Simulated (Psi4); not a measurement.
Cl₄Ge (SMILES [Cl][Ge]([Cl])([Cl])[Cl]), singlet, geometry from GFN2-xTB. Base run: SVWN/def2-TZVP in Psi4.

Here is a job for Psi4.
```
memory 2 GB

molecule {
0 1
  Cl   -0.93988899   -1.51230518   -1.16432348
  Ge    0.00000000    0.00000000   -0.00000000
  Cl    2.08248304   -0.40965857    0.14680488
  Cl   -0.28676021    1.89182840   -0.92997922
  Cl   -0.85583384    0.03013535    1.94749782
}

set basis def2-tzvp

energy('svwn')
print_variables()
```

The base run was repeated with changes; each row names its change, and settings that it needs were set with it.

```csv
change,ΔE vs base (kcal/mol),<S^2>,SCF cycles,outcome
base,0.000,0.000,9,converged
charge = 1; multiplicity = 4,-,-,-,not converged
charge = 0; multiplicity = 5,280.8,6.002,94,converged
charge = 0; multiplicity = 3,-,-,-,not converged
charge = -1; multiplicity = 2,…,…,9,converged
reference = unrestricted,0.000,0.000,9,converged
charge = 1; multiplicity = 2,-,-,-,not converged
charge = 2; multiplicity = 1,-,-,-,not converged
```

**Question.** Complete the blanks.

**Answer.** 
- charge = -1; multiplicity = 2, ΔE vs base (kcal/mol): -32.93
- charge = -1; multiplicity = 2, <S^2>: 0.750

Open shells are given as the SCF converged; they aren't shown to be the lowest states, and a large step between rows can be another state.

All states are at the same geometry, so the differences are vertical. Another spin state of an ion may lie lower. Anions depend strongly on diffuse functions, and one that lies above the neutral species isn't bound at this level. A row whose <S^2> is well above S(S+1) is a mixture of spin states.
